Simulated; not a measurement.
Born–Oppenheimer molecular dynamics of BClF$_{2}$H$_{2}$O (7 atoms, charge 0, multiplicity 1). It starts at the highest image of a converged band, a first-order saddle point between two minima.

Method: RKS B3LYP/def2-SVP.

| Quantity | Value |
| --- | --- |
| ensemble | NVE (velocity Verlet) |
| time step | 0.5 fs |
| steps asked | 200 |
| starting velocities drawn for | 100 K |
| seed | 7540 |

Frames 1 fs apart, positions in Å, forces in eV/Å.

Velocities at 70.0 fs (Å/ps):

```
B 1.21 -9.41 -1.13
Cl 3.51 -1.79 1.05
F -2.51 5.05 -1.36
F 1.75 4.07 -0.46
H 18.68 2.21 -17.61
O -8.10 -0.40 2.31
H -12.23 -3.98 -9.61
```

```xyz
7
Properties=species:S:1:pos:R:3:forces:R:3 time_fs=70.0 energy_less_start_eV=-0.178 T=374
B 0.022 -0.571 0.259 1.59 -0.72 -0.43
Cl 1.809 -0.424 -0.175 -0.15 0.77 -0.03
F -0.589 -1.183 -0.802 -0.71 0.46 1.63
F -0.070 -0.847 1.582 -1.30 0.27 -1.38
H -0.091 1.743 -0.314 -0.08 -0.06 0.06
O -0.815 1.198 0.045 1.37 -0.56 1.01
H -1.457 1.118 -0.651 -0.72 -0.16 -0.86
7
Properties=species:S:1:pos:R:3:forces:R:3 time_fs=71.0 energy_less_start_eV=-0.177 T=373
B 0.025 -0.581 0.258 1.64 -0.53 -0.38
Cl 1.812 -0.425 -0.174 -0.19 0.74 -0.04
F -0.591 -1.178 -0.803 -0.72 0.34 1.55
F -0.069 -0.842 1.581 -1.31 0.19 -1.33
H -0.074 1.744 -0.330 -0.98 -0.69 0.48
O -0.822 1.198 0.048 1.65 0.03 -0.07
H -1.472 1.113 -0.664 -0.09 -0.07 -0.21
7
Properties=species:S:1:pos:R:3:forces:R:3 time_fs=72.0 energy_less_start_eV=-0.161 T=349
B 0.028 -0.591 0.256 1.66 -0.35 -0.31
Cl 1.816 -0.427 -0.173 -0.22 0.70 -0.05
F -0.595 -1.173 -0.803 -0.73 0.22 1.46
F -0.068 -0.838 1.580 -1.30 0.11 -1.28
H -0.066 1.739 -0.343 -1.40 -0.95 0.68
O -0.829 1.197 0.050 1.44 0.25 -0.97
H -1.488 1.108 -0.679 0.55 0.02 0.47
7
Properties=species:S:1:pos:R:3:forces:R:3 time_fs=73.0 energy_less_start_eV=-0.169 T=361
B 0.033 -0.602 0.254 1.67 -0.19 -0.24
Cl 1.819 -0.428 -0.172 -0.23 0.65 -0.07
F -0.598 -1.167 -0.802 -0.73 0.10 1.36
F -0.068 -0.834 1.578 -1.29 0.04 -1.22
H -0.071 1.724 -0.349 -1.30 -0.83 0.65
O -0.835 1.197 0.052 0.97 0.16 -1.39
H -1.498 1.102 -0.689 0.91 0.07 0.91
7
Properties=species:S:1:pos:R:3:forces:R:3 time_fs=74.0 energy_less_start_eV=-0.209 T=423
B 0.039 -0.613 0.252 1.66 -0.06 -0.16
Cl 1.822 -0.429 -0.171 -0.24 0.61 -0.09
F -0.602 -1.162 -0.801 -0.72 -0.01 1.25
F -0.069 -0.830 1.575 -1.26 -0.04 -1.15
H -0.088 1.702 -0.348 -0.69 -0.37 0.37
O -0.840 1.196 0.053 0.35 -0.20 -1.20
H -1.500 1.098 -0.692 0.91 0.06 0.97
7
Properties=species:S:1:pos:R:3:forces:R:3 time_fs=75.0 energy_less_start_eV=-0.246 T=479
B 0.047 -0.623 0.249 1.61 0.04 -0.08
Cl 1.825 -0.430 -0.170 -0.24 0.56 -0.10
F -0.606 -1.157 -0.799 -0.70 -0.10 1.15
F -0.070 -0.825 1.572 -1.22 -0.10 -1.08
H -0.112 1.677 -0.345 0.35 0.35 -0.12
O -0.845 1.196 0.054 -0.33 -0.74 -0.41
H -1.494 1.094 -0.685 0.53 -0.01 0.65
7
Properties=species:S:1:pos:R:3:forces:R:3 time_fs=76.0 energy_less_start_eV=-0.246 T=481
B 0.056 -0.634 0.247 1.53 0.12 -0.02
Cl 1.829 -0.431 -0.169 -0.23 0.52 -0.13
F -0.610 -1.151 -0.797 -0.66 -0.18 1.06
F -0.072 -0.821 1.568 -1.18 -0.16 -1.01
H -0.132 1.655 -0.342 1.38 1.02 -0.60
O -0.850 1.195 0.054 -0.70 -1.17 0.70
H -1.483 1.090 -0.672 -0.14 -0.14 -0.01
7
Properties=species:S:1:pos:R:3:forces:R:3 time_fs=77.0 energy_less_start_eV=-0.244 T=478
B 0.067 -0.644 0.245 1.39 0.20 0.03
Cl 1.832 -0.432 -0.168 -0.19 0.47 -0.15
F -0.615 -1.146 -0.794 -0.60 -0.26 0.97
F -0.074 -0.817 1.563 -1.11 -0.23 -0.93
H -0.140 1.643 -0.345 1.64 1.18 -0.71
O -0.856 1.194 0.054 -0.28 -1.10 1.51
H -1.473 1.084 -0.659 -0.84 -0.27 -0.74
7
Properties=species:S:1:pos:R:3:forces:R:3 time_fs=78.0 energy_less_start_eV=-0.277 T=529
B 0.079 -0.655 0.242 1.19 0.28 0.06
Cl 1.835 -0.432 -0.167 -0.12 0.43 -0.18
F -0.620 -1.141 -0.790 -0.52 -0.33 0.90
F -0.077 -0.813 1.559 -1.04 -0.29 -0.84
H -0.132 1.641 -0.355 0.91 0.74 -0.32
O -0.862 1.191 0.056 0.71 -0.50 1.46
H -1.471 1.076 -0.653 -1.13 -0.33 -1.08
7
Properties=species:S:1:pos:R:3:forces:R:3 time_fs=79.0 energy_less_start_eV=-0.317 T=590
B 0.092 -0.665 0.240 0.93 0.36 0.07
Cl 1.838 -0.433 -0.166 -0.04 0.39 -0.21
F -0.626 -1.135 -0.786 -0.42 -0.40 0.84
F -0.081 -0.809 1.553 -0.95 -0.35 -0.74
H -0.116 1.646 -0.367 -0.21 0.07 0.23
O -0.867 1.189 0.058 1.47 0.18 0.57
H -1.480 1.065 -0.657 -0.78 -0.25 -0.76
7
Properties=species:S:1:pos:R:3:forces:R:3 time_fs=80.0 energy_less_start_eV=-0.324 T=600
B 0.105 -0.675 0.238 0.62 0.42 0.06
Cl 1.841 -0.433 -0.166 0.06 0.34 -0.24
F -0.631 -1.131 -0.782 -0.29 -0.45 0.79
F -0.085 -0.805 1.548 -0.86 -0.41 -0.64
H -0.102 1.653 -0.378 -1.08 -0.43 0.64
O -0.871 1.187 0.061 1.60 0.60 -0.59
H -1.496 1.052 -0.668 -0.06 -0.08 -0.02
7
Properties=species:S:1:pos:R:3:forces:R:3 time_fs=81.0 energy_less_start_eV=-0.308 T=576
B 0.120 -0.684 0.236 0.29 0.46 0.04
Cl 1.844 -0.433 -0.165 0.18 0.31 -0.28
F -0.637 -1.126 -0.777 -0.15 -0.50 0.76
F -0.089 -0.802 1.542 -0.76 -0.46 -0.54
H -0.098 1.655 -0.382 -1.45 -0.62 0.78
O -0.875 1.184 0.063 1.29 0.72 -1.43
H -1.512 1.038 -0.679 0.60 0.09 0.67
```

Of the whole run (100 fs, mean temperature of the second half 521 K): The conserved energy stayed within 0.17 meV per atom of its start (net change 0.039 meV per atom), so the integration is sound. The system heated up, since it started high on the potential surface and ran downhill. A run of 0.1 ps of so small a system gives no equilibrium averages. The orbitals stay closed-shell, which can raise the energy where a bond breaks towards radicals; this wasn't checked here.

The run took 5.4 min on 2 threads of Arm Neoverse V1, on a shared host, peak memory 0.16 GiB.
